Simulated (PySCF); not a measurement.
## Correlation energy of Np³⁺ (neptunium, charge +3)

[Rn] 5f4, one real determinant. Computed with PySCF 2.14 in cc-pVDZ-X2C, with scalar relativity by spin-free X2C-1e. Frozen: [Kr] 4d10 4f14; 30 electrons correlated.

MP2 pair energies summed by pair of shells (mhartree):

| pair | energy | share (%) |
| --- | --- | --- |
| 5d-5d | -147.05 | 20.4 |
| 5d-6p | -114.63 | 15.9 |
| 5f-6p | -106.24 | 14.7 |
| 6p-6p | -102.42 | 14.2 |
| 5d-5f | -85.86 | 11.9 |
| 5d-6s | -28.10 | 3.9 |
| 5p-5d | -28.05 | 3.9 |
| 6s-6p | -27.12 | 3.8 |
| 5f-5f | -23.63 | 3.3 |
| 5f-6s | -15.26 | 2.1 |
| 5p-5p | -9.31 | 1.3 |
| 5p-5f | -7.55 | 1.0 |
| 5p-6p | -7.02 | 1.0 |
| 5s-5d | -4.63 | 0.6 |
| 5p-6s | -4.35 | 0.6 |
| 6s-6s | -4.34 | 0.6 |
| 5s-5p | -2.39 | 0.3 |
| 5s-5f | -0.94 | 0.1 |
| 5s-6p | -0.71 | 0.1 |
| 5s-5s | -0.57 | 0.1 |
| 5s-6s | -0.22 | 0.0 |

Total MP2 correlation energy: -720.38 mhartree.

Same-spin part -275.52 and opposite-spin part -444.86 mhartree; SCS-MP2 scales them by 1/3 and 6/5 to -625.67 mhartree.

The reference is one real determinant that mixes LS terms of this configuration.

This basis was not built for core-valence correlation, so the inner-shell part is incomplete.
